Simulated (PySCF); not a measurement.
Shifts of the heteroatoms

Molfile (atoms numbered from 1):
```
CH12OSi4
     RDKit          3D

 18 17  0  0  0  0  0  0  0  0999 V2000
   -1.1214    2.1710    0.3785 C   0  0  0  0  0  0  0  0  0  0  0  0
   -0.3071    1.0742    0.1272 O   0  0  0  0  0  0  0  0  0  0  0  0
   -0.5555   -0.4839    0.5781 Si  0  0  1  0  0  4  0  0  0  0  0  0
   -2.6135   -1.2647   -0.1693 Si  0  0  0  0  0  4  0  0  0  0  0  0
    1.4396   -1.3137   -0.2361 Si  0  0  0  0  0  4  0  0  0  0  0  0
    3.2137    0.1560   -0.4825 Si  0  0  0  0  0  4  0  0  0  0  0  0
   -2.1139    2.0310   -0.0587 H   0  0  0  0  0  0  0  0  0  0  0  0
   -1.2367    2.3291    1.4539 H   0  0  0  0  0  0  0  0  0  0  0  0
   -0.6557    3.0522   -0.0643 H   0  0  0  0  0  0  0  0  0  0  0  0
   -0.6149   -0.4918    2.0637 H   0  0  0  0  0  0  0  0  0  0  0  0
   -3.4970   -0.2135   -0.6995 H   0  0  0  0  0  0  0  0  0  0  0  0
   -3.4087   -1.9411    0.8614 H   0  0  0  0  0  0  0  0  0  0  0  0
   -2.4562   -2.2301   -1.2630 H   0  0  0  0  0  0  0  0  0  0  0  0
    1.8158   -2.4448    0.6330 H   0  0  0  0  0  0  0  0  0  0  0  0
    1.1752   -1.9963   -1.5185 H   0  0  0  0  0  0  0  0  0  0  0  0
    4.3095   -0.3533   -1.3166 H   0  0  0  0  0  0  0  0  0  0  0  0
    3.8244    0.5109    0.8042 H   0  0  0  0  0  0  0  0  0  0  0  0
    2.7936    1.4151   -1.1032 H   0  0  0  0  0  0  0  0  0  0  0  0
  1  2  1  0
  2  3  1  0
  3  4  1  0
  3  5  1  0
  5  6  1  0
  1  7  1  0
  1  8  1  0
  1  9  1  0
  3 10  1  1
  4 11  1  0
  4 12  1  0
  4 13  1  0
  5 14  1  0
  5 15  1  0
  6 16  1  0
  6 17  1  0
  6 18  1  0
M  END
```

PySCF 2.14 calculation with GIAO PBE0/pcSseg-1 shieldings and geometry from GFN2-xTB; non-relativistic Hamiltonian, averaged over atoms made equivalent by symmetry, fast rotation or ring inversion, no solvent model, one computed conformer.

(1) What are the 29Si shifts?

(2) Predict the 17O NMR data.

## Answers

(1) 
| atoms | environment | σ (ppm) | δ (ppm) |
| --- | --- | --- | --- |
| Si3 | silicon bonded to O, 2 Si, H | 354.4 | -11.3 |
| Si6 | silicon bonded to Si, 3 H | 464.4 | -101.8 |
| Si5 | silicon bonded to 2 Si, 2 H | 472.7 | -108.6 |
| Si4 | silicon bonded to Si, 3 H | 478.0 | -112.9 |

Shieldings were converted by a linear fit to measured shifts: 29Si: δ = 279.94 − 0.822σ (rms 8.9 ppm, 72 shifts, 25.8 ppm with the 6 outliers that the fit left out vs TMS, solution or neat liquid). Occasional misses reach two or three times the rms, and more in compound classes unlike the fitted ones.

On a 600 MHz spectrometer 29Si resonates near 119.2 MHz, so 1 ppm is 119.2 Hz.

(2) 
```tsv
atoms	environment	σ (ppm)	δ (ppm)
O2	oxygen bonded to C, Si	351.4	-53.4
```

Shieldings were converted by a linear fit to measured shifts: 17O (scatter 10.7 ppm rms, 12.2 ppm with the 3 outliers that the fit left out vs liquid water, solution or neat liquid). A few per cent of atoms miss by over 2 rms, more outside the fitted compound classes.

On a 600 MHz spectrometer 17O resonates near 81.3 MHz, so 1 ppm is 81.3 Hz.

Time and hardware: the PBE0/pcSseg-1 NMR shielding run behind this (18 atoms in its input) took 68 s of wall time on one thread of Arm Neoverse N1, with a peak memory of 0.86 GiB. The host was shared with other jobs, which can slow a run.
